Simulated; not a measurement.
The numbers below are computed, except where a source is named.
The molybdenum ion Mo4+, configuration [Ar] 3d10 4s1 4p6 4d2 5d1 (not the ground configuration).

Code: a radial shooting solver on a logarithmic mesh with Libxc functionals. Model: scalar-relativistic Kohn-Sham, PBE, spin-polarised, spherical densities, finite nucleus; open shells are filled with parallel spins first (spin-orbit coupling, left out, can overturn this in heavy ions); Fermi nuclear charge, rms radius 4.4091 fm.

Energy parts (Ry):
| part | energy |
|---|---|
| total | -8083.85556 |
| kinetic | 8335.30533 |
| electron-nucleus | -19317.81603 |
| Hartree | 3141.68575 |
| exchange-correlation | -243.03061 |

Orbitals (lengths in bohr, moments of r in powers of bohr):
| orbital | occ. | eigenvalue (Ry) | <1/r> |
|---|---|---|---|
| 1s up | 1 | -1461.493 | 43.55 |
| 1s down | 1 | -1461.476 | 43.55 |
| 2s up | 1 | -210.3564 | 9.805 |
| 2s down | 1 | -210.3160 | 9.805 |
| 2p up | 3 | -188.5414 | 9.532 |
| 2p down | 3 | -188.5077 | 9.533 |
| 3s up | 1 | -39.55132 | 3.368 |
| 3s down | 1 | -39.51631 | 3.368 |
| 3p up | 3 | -32.40216 | 3.204 |
| 3p down | 3 | -32.36395 | 3.204 |
| 3d up | 5 | -20.77824 | 2.972 |
| 3d down | 5 | -20.72937 | 2.974 |
| 4s up | 1 | -9.00803 | 1.270 |
| 4s down | 0 | -8.75709 | 1.274 |
| 4p up | 3 | -7.00867 | 1.150 |
| 4p down | 3 | -6.75612 | 1.150 |
| 4d up | 2 | -4.06725 | 0.9155 |
| 4d down | 0 | -3.83301 | 0.9057 |
| 5s up | 0 | -3.04221 | 0.5459 |
| 5s down | 0 | -2.89741 | 0.5471 |
| 5p up | 0 | -2.49293 | 0.4797 |
| 5d up | 1 | -1.72460 | 0.3798 |

The highest occupied level is 5d up at -23.464 eV. The configuration is held as typed, so some empty levels lie below it. Spin moment in Bohr magnetons: 4. The density falls to 0.001 e/bohr^3 at r = 4.36 bohr. The electron density at the nucleus is 9.256e+04 e/bohr^3 (large components only). Summed over all electrons, <r^2> = 32.75 bohr^2, which gives a Langevin (diamagnetic) susceptibility term of -25.9 x 10^-6 cm^3/mol. The spin density at the nucleus is 141.9 e/bohr^3 (1s 0.6, 2s -0.4, 3s 0.3, 4s 141.3).

Cost: the run behind this took 0.29 s of wall time on one thread of Arm Neoverse N1. The host was shared, so the time is rough.
